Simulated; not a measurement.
Db+, configuration [Rn] 5f14 6d2 7s2. Method: scalar-relativistic Kohn-Sham, LDA (Slater exchange, Perdew-Wang correlation), spin-polarised, spherical densities, finite nucleus; open shells are filled with parallel spins first (spin-orbit coupling, left out, can overturn this in heavy ions); Fermi nuclear charge, rms radius 5.96 fm (estimated from 0.836 A^(1/3) + 0.57 fm); hard spherical wall at 7 bohr; computed with a radial shooting solver on a logarithmic mesh with Libxc functionals.

Radial electron density D(r) = 4 pi r^2 rho(r):

r (bohr)  D(r) (e/bohr)   spin D(r)
0.002185          97.86  -0.0000263
0.002544          110.2  -0.0000323
0.002961          122.5  -0.0000404
0.003448          134.1  -0.0000516
0.004014          144.5  -0.0000676
0.004672          152.7  -0.0000907
0.005483          158.2   -0.000126
0.006383          159.9   -0.000176
0.007431          158.0   -0.000244
0.008651          152.9   -0.000336
0.01007           146.1   -0.000451
0.01172           139.8   -0.000575
0.01365           136.7   -0.000673
0.01589           139.6   -0.000663
0.0185            150.2   -0.000393
0.02153           167.8    0.000398
0.02507           188.8     0.00210
0.02919           206.8     0.00524
0.03398           215.1      0.0104
0.03955           209.9      0.0178
0.04605           193.9      0.0273
0.05361           176.7      0.0373
0.06241           170.5      0.0448
0.07265           181.0      0.0457
0.08458           200.9      0.0365
0.09846           212.3      0.0177
0.1146            201.1    -0.00300
0.1334            171.4     -0.0118
0.1553            145.3     0.00290
0.1809            141.8      0.0373
0.2105            155.5      0.0672
0.2451            160.8      0.0642
0.2853            139.8      0.0276
0.3322            101.9   -0.000836
0.3867            71.51      0.0277
0.4502            60.90       0.107
0.5241            61.58       0.161
0.6101            59.54       0.117
0.716             49.91    -0.00183
0.8335            38.27     -0.0524
0.9704            28.40      0.0718
1.13              20.86       0.371
1.315             14.76       0.734
1.531             9.803        1.01
1.782             6.175        1.12
2.075             3.883        1.04
2.416             2.552       0.830
2.812             1.715       0.574
3.274             1.088       0.338
3.811            0.6001       0.166
4.437            0.2691      0.0658
5.165           0.09021      0.0197
6.013           0.01749     0.00351

D(r) has 5 maxima, at r = 0.00633, 0.0345, 0.0993, 0.235, 0.541 bohr, and minima at 0.0138, 0.0614, 0.171, 0.469 bohr, inside which lie 1.79, 10.65, 30.31, 63.26 electrons.

Run time: the run behind this took 0.32 s on one thread (processor not recorded).
